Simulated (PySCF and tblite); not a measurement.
Results of a calculation; reference values are marked as such.
5 regioisomers of C4H5ClSeSi:

```json
{"isomer": "A", "SMILES": "[SiH3:1][c:2]1[se:3][cH:4][cH:5][c:6]1[Cl:7]"}
{"isomer": "B", "SMILES": "[SiH3:1][c:2]1[cH:3][c:4]([Cl:5])[cH:6][se:7]1"}
{"isomer": "C", "SMILES": "[SiH3:1][c:2]1[cH:3][se:4][c:5]([Cl:6])[cH:7]1"}
{"isomer": "D", "SMILES": "[SiH3:1][c:2]1[cH:3][se:4][cH:5][c:6]1[Cl:7]"}
{"isomer": "E", "SMILES": "[SiH3:1][c:2]1[cH:3][cH:4][se:5][c:6]1[Cl:7]"}
```

Each isomer is a Boltzmann average at 298.15 K over at most 2 conformers: GFN2-xTB geometries, energies B3LYP/def2-SVP (IEF-PCM, chloroform) (D3(BJ) added where defined), GIAO shieldings KT3/pcSseg-1 (IEF-PCM, chloroform), GFN2-xTB thermal terms. Programs: PySCF with density fitting and tblite.

(1) What shifts does each isomer give (ppm)?

Spin–orbit effects of the heavy atoms on shieldings are missing. Unscaled ²⁹Si shifts at such levels can be off by tens of ppm; differences between conformers or isomers are more reliable. Shifts are unscaled: against experiment ¹³C can be off by 15 ppm or more and ¹H by 0.8 ppm.

## Answers

(1) 
A: ¹H (against TMS): 7.93 (H4, 1H), 7.21 (H5, 1H). ¹³C (against TMS): 134.8 (C4), 132.8 (C6), 125.7 (C5), 124.8 (C2). ²⁹Si (against TMS): -84.4 (Si1).

B: ¹H (against TMS): 7.62 (H6, 1H), 7.21 (H3, 1H). ¹³C (against TMS): 133.6 (C3), 133.6 (C2), 130.7 (C6), 123.9 (C4). ²⁹Si (against TMS): -75.3 (Si1).

C: ¹H (against TMS): 7.53 (H3, 1H), 7.06 (H7, 1H). ¹³C (against TMS): 142.7 (C5), 137.3 (C3), 127.4 (C7), 125.4 (C2). ²⁹Si (against TMS): -77.5 (Si1).

D: ¹H (against TMS): 7.87 (H3, 1H), 7.38 (H5, 1H). ¹³C (against TMS): 136.6 (C3), 128.5 (C6), 126.7 (C2), 122.9 (C5). ²⁹Si (against TMS): -81.2 (Si1).

E: ¹H (against TMS): 7.42 (H4, 1H), 7.13 (H3, 1H). ¹³C (against TMS): 149.0 (C6), 129.0 (C4), 128.1 (C3), 124.8 (C2). ²⁹Si (against TMS): -83.9 (Si1). H not on carbon is left out.

Time and hardware: the run behind this (12 atoms in its input) took 5.3 min of wall time on one thread of Intel Xeon Platinum 8259CL, with a peak memory of 1 GiB. The host was shared, so the time is rough.
